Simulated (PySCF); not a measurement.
Predicted microwave data (PBE0/pcSseg-1 in PySCF (dipole) on a GFN2-xTB geometry, gas phase) for one isomer of C4H11NO3Si2:

```
Rotational constants : A = 4470, B = 305.8, C = 289.9 MHz
Dipole components    : |μa| = 0.99 D, |μb| = 2.18 D, |μc| = 0.07 D
Inertial defect      : -22.57 u·Å²
κ                    : -0.99
```

Question: Which structure is it? (One computed conformer of each.)
A. `[O:1]=[CH:2][N:3]1[CH2:4][CH2:5][CH2:6][O:7][Si@@H:8]1[O:9][SiH3:10]` with O1–C2–N3–C4 -178°, O7–Si8–O9–Si10 166°, C2–N3–C4–C5 140°, N3–C4–C5–C6 69°, C4–C5–C6–O7 -50°, C5–C6–O7–Si8 -1°
B. `[CH3:1][NH:2][SiH2:3][O:4][C:5](=[O:6])/[CH:7]=[CH:8]\[O:9][SiH3:10]` with C1–N2–Si3–O4 175°, N2–Si3–O4–C5 173°, Si3–O4–C5–O6 0°, O4–C5–C7–C8 179°, C7–C8–O9–Si10 -156°
C. `[CH3:1][O:2][SiH2:3][Si:4]([C:5]#[N:6])([O:7][CH3:8])[O:9][CH3:10]` with C1–O2–Si3–Si4 -175°, O2–Si3–Si4–C5 66°, Si3–Si4–O7–C8 175°, Si3–Si4–O9–C10 57°
D. `[CH2:1]=[N:2][SiH2:3][Si@H:4]([O:5][CH3:6])[C:7](=[O:8])[O:9][CH3:10]` with C1–N2–Si3–Si4 -112°, N2–Si3–Si4–O5 -174°, Si3–Si4–O5–C6 -176°, Si3–Si4–C7–O8 -26°, Si4–C7–O9–C10 -179°
E. `[NH2:1][Si@@:2]1([O:3][SiH3:4])[CH2:5][CH2:6][O:7][C:8](=[O:9])[CH2:10]1` with H–N1–Si2–O3 33° and 172°, N1–Si2–O3–Si4 22°, N1–Si2–C5–C6 122°, Si2–C5–C6–O7 -53°, C5–C6–O7–C8 63°, C6–O7–C8–O9 -174°
F. `[NH2:1][C:2](=[O:3])[CH2:4][CH2:5][O:6][C:7](=[O:8])[SiH2:9][SiH3:10]` with H–N1–C2–O3 180° and 0°, N1–C2–C4–C5 60°, C2–C4–C5–O6 -131°, C4–C5–O6–C7 77°, C5–O6–C7–O8 -1°

Answer: B. It is CN[SiH2]OC(=O)/C=C\O[SiH3], a near-prolate asymmetric top, point group C1. The candidates at the same level (rigid rotor, commonest isotopes):

| SMILES | A (MHz) | B (MHz) | C (MHz) | μa (D) | μb (D) | μc (D) | Δ (u·Å²) | point group | rotor |
| --- | --- | --- | --- | --- | --- | --- | --- | --- | --- |
| NC(=O)CCOC(=O)[SiH2][SiH3] | 2687 | 362.3 | 350.8 | 4.50 | 0.35 | 0.03 | -142.22 | C1 | near-prolate asymmetric top |
| O=CN1CCCO[Si@@H]1O[SiH3] | 1592 | 766.9 | 556.5 | 3.96 | 0.11 | 1.01 | -68.39 | C1 | asymmetric top |
| CO[SiH2][Si](C#N)(OC)OC | 1206 | 618.9 | 595.2 | 1.80 | 1.61 | 2.69 | -386.34 | C1 | near-prolate asymmetric top |
| CN[SiH2]OC(=O)/C=C\O[SiH3] | 4470 | 305.8 | 289.9 | 0.99 | 2.18 | 0.07 | -22.57 | C1 | near-prolate asymmetric top |
| N[Si@@]1(O[SiH3])CCOC(=O)C1 | 1961 | 570.0 | 525.6 | 4.22 | 1.61 | 0.07 | -182.73 | C1 | near-prolate asymmetric top |
| C=N[SiH2][Si@H](OC)C(=O)OC | 1256 | 662.5 | 458.7 | 2.36 | 0.19 | 0.36 | -63.26 | C1 | asymmetric top |

`C=N[SiH2][Si@H](OC)C(=O)OC` has B 117 % too high; `CO[SiH2][Si](C#N)(OC)OC` has C 105 % too high; `NC(=O)CCOC(=O)[SiH2][SiH3]` has A 40 % too low; `N[Si@@]1(O[SiH3])CCOC(=O)C1` has B 86 % too high; `O=CN1CCCO[Si@@H]1O[SiH3]` has B 151 % too high. No structure here is proved a minimum.

Time and hardware: 6 timed runs behind this (PBE0/pcSseg-1 NMR shielding; inputs of 21 atoms) needed 52 to 81 s of wall time each (median 55 s), on one thread of Arm Neoverse V2. The hosts were shared with other jobs.
